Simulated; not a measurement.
Question: Valence configurations of neutral copernicium (all share [Rn]). Calculated with a radial shooting solver on a logarithmic mesh with Libxc functionals: Dirac Kohn-Sham, LDA (Slater exchange, Perdew-Wang correlation), spin-unpolarised, spherical densities, finite nucleus; open shells fill j = l - 1/2 first; Fermi nuclear charge, rms radius 6.07 fm (estimated from 0.836 A^(1/3) + 0.57 fm). Order these by energy: 5f13 6d7 7s2 7p4; 5f13.5 6d10 7s1.5 7p1; 5f14 6d10 7s1 7p1; 5f13 6d8 7s2 7p3; 5f13 6d10 7s2 7p1; 5f14 6d10 7s2; 5f14 6d10 7s1.5 7p0.5; 5f14 6d9 7s2 7p1; 5f14 6d8 7s2 7p2; 5f13 6d8 7p5.

Answer: From the lowest, in eV above it: 5f14 6d10 7s2 0.000; 5f14 6d10 7s1.5 7p0.5 3.345; 5f14 6d9 7s2 7p1 4.800; 5f14 6d10 7s1 7p1 6.738; 5f14 6d8 7s2 7p2 10.703; 5f13.5 6d10 7s1.5 7p1 37.530; 5f13 6d10 7s2 7p1 70.182; 5f13 6d8 7s2 7p3 88.895; 5f13 6d7 7s2 7p4 103.19; 5f13 6d8 7p5 115.16. A standard periodic table (an extrapolation for this element) lists [Rn] 5f14 6d10 7s2 as the ground configuration; this level of theory agrees among the configurations tried. The energies are those of spherical spin-averaged densities, not of single terms.

Cost: 10 timed runs behind this took 0.19 to 0.21 s of wall time each (median 0.2 s), on one thread (processor not recorded).
